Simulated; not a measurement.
Ar, 18 electrons, occupied as [Ar].

All-electron calculation, scalar-relativistic Kohn-Sham, SCAN, spin-unpolarised, spherical densities, finite nucleus; meta-GGA in the generalised Kohn-Sham scheme; Fermi nuclear charge, rms radius 3.4274 fm. Program: a radial shooting solver on a logarithmic mesh with Libxc functionals.

Energy parts (eV):
| part | energy |
|---|---|
| total | -14408.041 |
| kinetic | 14483.959 |
| electron-nucleus | -34373.416 |
| Hartree | 6327.459 |
| exchange-correlation | -846.044 |

Orbitals (lengths in bohr, moments of r in powers of bohr):
orbital  occ.  eigenvalue (eV)      <r^4>     <r^2>
1s          2        -3135.964  0.0002533  0.009897
2s          2        -302.7011    0.07313    0.2019
2p          6        -233.3859    0.06537    0.1756
3s          2         -25.4403      9.189     2.322
3p          6         -10.7176      21.08     3.298

The highest occupied level is 3p at -10.718 eV. Summed over all electrons, <r^2> = 25.91 bohr^2, which gives a Langevin (diamagnetic) susceptibility term of -20.5 x 10^-6 cm^3/mol. For comparison, the ionisation energy in NIST's Atomic Spectra Database is 15.760 eV (measured). In exact Kohn-Sham theory the highest level is minus the ionisation energy, but local and semilocal functionals leave it too shallow, through self-interaction and a potential that decays too fast; potentials with the right tail come closer. The density falls to 0.001 e/bohr^3 at r = 3.72 bohr. The electron density at the nucleus is 4346 e/bohr^3 (large components only).

Timing: the calculation behind this needed 0.09 s on one thread (processor not recorded).
